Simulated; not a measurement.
`BB(C)F` + propene → `BB(F)/C=C/C` + CH₄  (formal exchange of groups at a B–C bond)

Isolated molecules relaxed with PBE0-D4/def2-TZVP; ΔE leaves out vibrations. CBS: MP2 limit from def2 TZ/QZ plus the TZ coupled-cluster correction, frozen cores. This one scheme is used for every species. DFT in def2-TZVPP. One conformer a species, not always the lowest.

`BB(C)F`:

```xyz
9

B     0.857   -0.563   -1.257
B    -0.409    0.127   -0.394
C    -0.384    0.354    1.156
F    -1.523    0.504   -1.037
H     1.745    0.099   -1.714
H     0.960   -1.750   -1.397
H     0.576    0.153    1.634
H    -1.133   -0.304    1.615
H    -0.688    1.380    1.392
```

`C=CC`:

Cartesian coordinates in Å:
```
C 0.253 -1.302 0.401
C -0.433 -0.174 0.280
C 0.039 1.043 -0.439
H 1.241 -1.413 -0.035
H -0.147 -2.154 0.939
H -1.420 -0.110 0.735
H -0.645 1.308 -1.251
H 0.077 1.906 0.233
H 1.034 0.895 -0.863
```

`BB(F)/C=C/C`:

Z-matrix (Å, degrees):
```
C
C 1 1.485
H 1 1.095 2 110.5
H 1 1.091 2 111.9 3 -121.4
H 1 1.095 2 110.5 3 117.2
C 2 1.339 1 126.0 3 121.4
H 2 1.090 1 115.9 3 -58.6
B 6 1.547 2 121.7 1 179.9
H 6 1.090 2 117.7 1 -0.0
F 8 1.346 6 117.4 2 0.0
B 8 1.685 6 124.6 2 -179.9
H 11 1.199 8 122.1 6 89.2
H 11 1.199 8 122.1 6 -89.2
```

CH₄:

Cartesian coordinates in Å:
```
C 0.000 0.000 0.000
H 0.274 0.684 0.802
H -1.078 0.036 -0.156
H 0.294 -1.014 0.271
H 0.510 0.293 -0.917
```

**Question.** Is it downhill or uphill in electronic energy at CCSD(T)/CBS, and by how much? (An estimate is asked.)

**Answer.** The calculation gave: Downhill: ΔE = -22.2 kJ/mol.

**Question.** What do these levels give: ωB97X-V, PBE0, HF/def2-TZVPP, CCSD/def2-TZVPP, MP2/def2-QZVPP, CCSD/CBS(def2)? (An estimate is asked.)

**Answer.** Computed: ωB97X-V -21.5, PBE0 -21.6, HF/def2-TZVPP -21.4, CCSD/def2-TZVPP -21.1, MP2/def2-QZVPP -24.5, CCSD/CBS(def2) -20.4 kJ/mol.

Largest T1 diagnostic among the species: 0.012.

Wall times of runs on species here (5 to 13 atoms): PBE0-D4/def2-TZVPP single point (4 runs), 0.25 to 3.6 s each on 2 to 4 threads; wB97X-V/def2-TZVPP single point (4 runs), 0.75 to 10 s each on 2 to 4 threads; CCSD(T)/def2-QZVPP single point, 4.8 s on 2 threads; PBE0-D4/def2-TZVP relaxation (4 runs), 0.85 to 64 s each on 2 to 4 threads; CCSD(T)/def2-TZVPP single point (4 runs), 0.55 s to 6 min each on 2 to 4 threads; PBE0-D4/def2-TZVP vibrational analysis (3 runs), 1.7 to 75 s each on 2 threads. They ran on AMD EPYC 7B13 or Arm Neoverse V1 (where recorded). Some hosts were shared with other jobs. The program was a development build.
